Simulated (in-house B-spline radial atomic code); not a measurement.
Successive ionisation energies of bohrium; each step leads to the configuration of the next row (after the last: [Kr] 4d10 4f6). NIST's values go from ground level to ground level; the uncertainty of those that are theory runs from under 0.1 % in few-electron ions to several per cent in heavy many-electron ones. Computed with a B-spline radial code for spherical atoms: non-relativistic Hartree-Fock, average of the configuration, point nuclei.

For ions that NIST doesn't list, the configuration is carried over from the isoelectronic series.

This level leaves out relativity, spin-orbit splitting included, which matters for heavy ions.

```csv
ion,configuration,ionisation energy (eV),tabulated value (eV),computed minus tabulated (eV),highest orbital,largest mean radius (bohr)
Bh38+,[Xe] 4f14 5d1,1300.2,1320,-20,5d,0.56288
Bh39+,[Xe] 4f14,1482.5,-,-,5p,0.54924
Bh40+,[Kr] 4d10 4f14 5s2 5p5,1524.1,-,-,5p,0.5463
Bh41+,[Kr] 4d10 4f14 5s2 5p4,?,-,-,?,?
Bh42+,[Kr] 4d10 4f14 5s2 5p3,1608.0,-,-,5p,0.54115
Bh43+,[Kr] 4d10 4f14 5s2 5p2,1650.4,-,-,5p,0.53863
Bh44+,[Kr] 4d10 4f14 5s2 5p1,1693.1,-,-,5p,0.53613
Bh45+,[Kr] 4d10 4f14 5s2,1807.1,-,-,5s,0.52976
Bh46+,[Kr] 4d10 4f14 5s1,1852.7,-,-,5s,0.52719
Bh47+,[Kr] 4d10 4f14,2589.5,-,-,4f,0.29395
Bh48+,[Kr] 4d10 4f13,?,-,-,?,?
Bh49+,[Kr] 4d10 4f12,2761.2,-,-,4f,0.2917
Bh50+,[Kr] 4d10 4f11,2848.5,-,-,4f,0.29058
Bh51+,[Kr] 4d10 4f10,2936.9,-,-,4f,0.28945
Bh52+,[Kr] 4d10 4f9,?,-,-,?,?
Bh53+,[Kr] 4d10 4f8,3116.5,-,-,4f,0.28721
Bh54+,[Kr] 4d10 4f7,3207.9,-,-,4f,0.28609
```

Q: Fill in the row of Bh41+.

A: ionisation energy (eV): 1565.9; highest orbital: 5p; largest mean radius (bohr): 0.54371.

Q: Fill in the row of Bh48+.

A: ionisation energy (eV): 2674.8; highest orbital: 4f; largest mean radius (bohr): 0.29282.

Q: Fill in the row of Bh52+.

A: ionisation energy (eV): 3026.2; highest orbital: 4f; largest mean radius (bohr): 0.28833.

Timing: 18 timed runs behind this took 0.05 to 0.11 s of wall time each (median 0.08 s), on one thread (processor not recorded).
